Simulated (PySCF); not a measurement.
A mixed set of molecules.

All values: PBE0/def2-SVPD (PySCF) at PBE0-D3(BJ)/def2-SVP geometries, gas phase, one conformer each. Core orbitals are frozen in the response; Δα² is half the sum of the squared differences of the principal polarisabilities. The calculation is non-relativistic, for germanium too.

(1) Rank by polarisability anisotropy Δα, highest first.
A. `[OH:1][CH2:2][CH:3]1[CH2:4][CH2:5][CH2:6][CH2:7]1` with H–O1–C2–C3 -59°, O1–C2–C3–C4 -56°, C2–C3–C4–C5 -159°, C3–C4–C5–C6 42°, C4–C5–C6–C7 -34°, C5–C6–C7–C3 14°
B. `[SiH3:1][CH2:2][SiH2:3][NH:4][GeH3:5]` with Si1–C2–Si3–N4 -39°, C2–Si3–N4–Ge5 -70°
C. `[CH2:1]=[C:2]([CH2:3][CH2:4][CH3:5])[O:6][CH3:7]` with C1–C2–C3–C4 115°, C2–C3–C4–C5 178°, C1–C2–O6–C7 0°
D. `C/N=C/[SiH3]`
E. `[BH3-:1][P+:2]([N:3]([CH3:4])[CH3:5])([N:6]([CH3:7])[CH3:8])[N:9]([CH3:10])[CH3:11]` with B1–P2–N3–C4 174°, B1–P2–N6–C7 69°, B1–P2–N9–C10 -174°
F. `[CH3:1][CH:2]([CH3:3])[Si@@H:4]([PH2:5])[O:6][SiH3:7]` with C1–C2–Si4–P5 -66°, C2–Si4–P5–H 76° and 169°, C2–Si4–O6–Si7 -82°

(2) Rank by HOMO energy, lowest first.
A. `C[SiH2]N=C`
B. `C=C(CCC)OC`
C. `OCC1CCCC1`
D. `C/N=C/[SiH3]`

(3) Rank by HOMO–LUMO gap, lowest first.
A. `[SiH3]C[SiH2][NH][GeH3]`
B. `[BH3-][P+](N(C)C)(N(C)C)N(C)C`
C. `OCC1CCCC1`
D. `C=N[SiH2]C`
E. `CCO[Si@@](C)([SiH3])P`
F. `C=C(CCC)OC`

## Answers

(1) D (4.59 Å³), C (3.70 Å³), B (3.17 Å³), F (2.72 Å³), A (2.09 Å³), E (0.67 Å³).

(2) C (-7.78 eV), D (-7.21 eV), A (-7.07 eV), B (-6.53 eV).

(3) D (6.18 eV), B (6.77 eV), E (7.00 eV), A (7.15 eV), F (7.28 eV), C (8.32 eV).

All values together:

| SMILES | formula | μ (D) | HOMO (eV) | LUMO (eV) | α (Å³) | Δα (Å³) | electrons | α per electron (Å³) | ΔSCF removal energy (eV) |
| --- | --- | --- | --- | --- | --- | --- | --- | --- | --- |
| CCO[Si@@](C)([SiH3])P | C3H13OPSi2 | 1.24 | -7.00 | 0.00 | 19.06 | 2.84 | 82 | 0.232 | 8.70 |
| [BH3-][P+](N(C)C)(N(C)C)N(C)C | C6H21BN3P | 4.57 | -6.45 | 0.33 | 20.99 | 0.67 | 98 | 0.214 | – |
| CC(C)[Si@@H](P)O[SiH3] | C3H13OPSi2 | 1.00 | -7.29 | 0.01 | 17.77 | 2.72 | 82 | 0.217 | 9.05 |
| C/N=C/[SiH3] | C2H7NSi | 1.53 | -7.21 | -1.05 | 9.59 | 4.59 | 40 | 0.240 | 9.29 |
| C=N[SiH2]C | C2H7NSi | 1.16 | -7.07 | -0.89 | 9.09 | 3.38 | 40 | 0.227 | 9.20 |
| [SiH3]C[SiH2][NH][GeH3] | CH11GeNSi2 | 0.45 | -7.22 | -0.07 | 15.65 | 3.17 | 84 | 0.186 | 8.97 |
| C=C(CCC)OC | C6H12O | 0.61 | -6.53 | 0.74 | 11.98 | 3.70 | 56 | 0.214 | – |
| OCC1CCCC1 | C6H12O | 1.71 | -7.78 | 0.54 | 11.10 | 2.09 | 56 | 0.198 | 9.93 |

Conformers: `[CH3:1][CH2:2][O:3][Si@@:4]([CH3:5])([SiH3:6])[PH2:7]` with C1–C2–O3–Si4 172°, C2–O3–Si4–C5 58°, O3–Si4–P7–H -84° and -178°; `[BH3-:1][P+:2]([N:3]([CH3:4])[CH3:5])([N:6]([CH3:7])[CH3:8])[N:9]([CH3:10])[CH3:11]` with B1–P2–N3–C4 174°, B1–P2–N6–C7 69°, B1–P2–N9–C10 -174°; `[CH3:1][CH:2]([CH3:3])[Si@@H:4]([PH2:5])[O:6][SiH3:7]` with C1–C2–Si4–P5 -66°, C2–Si4–P5–H 76° and 169°, C2–Si4–O6–Si7 -82°; `[CH2:1]=[N:2][SiH2:3][CH3:4]` with C1–N2–Si3–C4 122°; `[SiH3:1][CH2:2][SiH2:3][NH:4][GeH3:5]` with Si1–C2–Si3–N4 -39°, C2–Si3–N4–Ge5 -70°; `[CH2:1]=[C:2]([CH2:3][CH2:4][CH3:5])[O:6][CH3:7]` with C1–C2–C3–C4 115°, C2–C3–C4–C5 178°, C1–C2–O6–C7 0°; `[OH:1][CH2:2][CH:3]1[CH2:4][CH2:5][CH2:6][CH2:7]1` with H–O1–C2–C3 -59°, O1–C2–C3–C4 -56°, C2–C3–C4–C5 -159°, C3–C4–C5–C6 42°, C4–C5–C6–C7 -34°, C5–C6–C7–C3 14°.

A dash marks a removal energy that wasn't run or isn't settled.

By how much does the ΔSCF value exceed −ε(HOMO) over the species that have both?

By 1.70 to 2.16 eV, 1.93 eV on average, over 6 species.

Cost: 8 timed runs behind this (TDDFT PBE0/def2-SVPD; inputs of 11 to 32 atoms) took 18 s to 7.7 min of wall time each (median 2.4 min), on one thread of various AMD EPYC, Arm Neoverse and Intel Xeon processors (where recorded). Some hosts were shared with other jobs.
